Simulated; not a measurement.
A set of 12 reactions (substitution), with CCSD(T)/CBS values in kJ/mol:

```tsv
reaction	ΔE
`CCC(C)CC(C)C` + H₂S → `CCC(C)CS` + `CCC`	12.7
`N=C1C[CH]1[GeH3]` + H–F → `N=C1CC1F` + GeH₄	100.4
`CS[Si]O[SiH3]` + `[CH3][SnH]([OH])[OH]` → `C[O][SnH]([CH3])[OH]` + `[SiH3]O[Si]S`	54.2
`C[CH](O)[SnH3]` + `[OH][Sn][Br]` → `C[O][Sn][Br]` + `O[CH2][SnH3]`	57.5
`CNC(C)N` + `[SiH3]N[AsH2]` → `C[AsH]N[SiH3]` + `CNCN`	-10.0
`[AlH2][O]C[SiH3]` + `[SiH3]S` → `[AlH2][O]CS[SiH3]` + SiH₄	-1.5
`C/C=C/CF` + `[NH2][GeH2][OH]` → `[OH][GeH2][NH]CF` + `C=CC`	-4.6
`[SiH3]CC1C[SiH2]1` + `C#CO` → `C#COC[SiH3]` + `C1C[SiH2]1`	56.1
`C#CC[TeH]` + HCl → `C#CCCl` + H₂Te	42.0
`BCO/C=N/C` + CH₃OH → `BCOC` + `C/N=C/O`	-4.4
`C=C(N)I` + CH₃NH₂ → `C=C(I)NC` + NH₃	-24.0
`CNC(C)N` + `N[SiH3]` → `CC(N)N[SiH3]` + CH₃NH₂	10.5
```

Program: an electronic-structure code. Geometries: PBE0-D4/def2-TZVP. ΔE: electronic, gas phase. CCSD(T)/CBS is the MP2 limit (def2-TZVPP, def2-QZVPP) plus CCSD(T) − MP2 in def2-TZVPP, frozen cores. This one scheme is used for every species. Double bonds are as drawn, so ΔE can hold a change between cis and trans. Functionals use def2-TZVPP. B3LYP here is the variant with VWN-RPA as its local correlation; programs differ in this. def2 core potentials past Kr. For As, Br, Ge, I, Sn, Te outer-core shells are correlated without core-valence functions, which leaves a few kJ/mol of doubt a bond. Scalar relativity is left out up to krypton. Each species was taken in one conformer, which may not be the lowest. Close contacts that the SMILES don't draw, and that count in the energies: S···Al 2.50 Å in `[AlH2][O]CS[SiH3]`.

(1) Give the mean, mean absolute and largest difference (level minus CCSD(T)/CBS, kJ/mol) for: r2SCAN-D4, PBE0-D4, B3LYP-D4, ωB97X-V, ωB97M-V, PBE, r2SCAN, PBE0, HF/def2-TZVPP, HF/def2-QZVPP, MP2/def2-QZVPP, SCS-MP2/def2-QZVPP, HF/CBS(def2), MP2/CBS(def2). (Estimate.)

The largest T1 diagnostic in the set is 0.015, for `C[O][Sn][Br]` (customary mark 0.02).

CCSD(T)/CBS is a level of theory with its own doubt, and the functionals carry their triple-zeta basis error, so these figures describe this set and don't rank the functionals.

Answers

(1) The calculation gave: 
| level | mean | mean absolute | largest |
| --- | --- | --- | --- |
| r2SCAN-D4 | -4.7 | 4.9 | -20.9 |
| PBE0-D4 | -3.7 | 4.2 | -15.0 |
| B3LYP-D4 | -5.4 | 6.3 | -21.7 |
| ωB97X-V | -4.6 | 5.5 | -23.4 |
| ωB97M-V | -3.3 | 4.0 | -19.3 |
| PBE | -6.6 | 7.5 | -27.0 |
| r2SCAN | -5.0 | 5.5 | -22.7 |
| PBE0 | -4.5 | 5.7 | -20.8 |
| HF/def2-TZVPP | -5.8 | 12.7 | -32.8 |
| HF/def2-QZVPP | -5.6 | 12.8 | -33.4 |
| MP2/def2-QZVPP | 2.4 | 3.9 | 14.9 |
| SCS-MP2/def2-QZVPP | 0.0 | 1.1 | 3.4 |
| HF/CBS(def2) | -5.5 | 12.8 | -33.5 |
| MP2/CBS(def2) | 2.9 | 4.7 | 17.5 |

Wall times of runs on species here (2 to 26 atoms): PBE0-D4/def2-TZVPP single point (46 runs), 0.15 to 47 s each on 2 to 6 threads, plus one NVIDIA H100 GPU for 3 of the runs; B97M-V/def2-TZVPP single point (39 runs), 0.45 to 17 s each on 2 to 6 threads, plus one NVIDIA H100 GPU for 2 of the runs; MP2/def2-QZVPP single point (35 runs), 4.1 to 55 s each on 2 to 6 threads, plus one NVIDIA H100 GPU for 3 of the runs; PBE0-D4/def2-TZVP vibrational analysis (37 runs), 1.2 s to 6 min each on 2 to 4 threads. They ran on various AMD EPYC, Arm Neoverse and Intel Xeon processors (where recorded). Some hosts and some GPUs were shared, and the program was a development build.
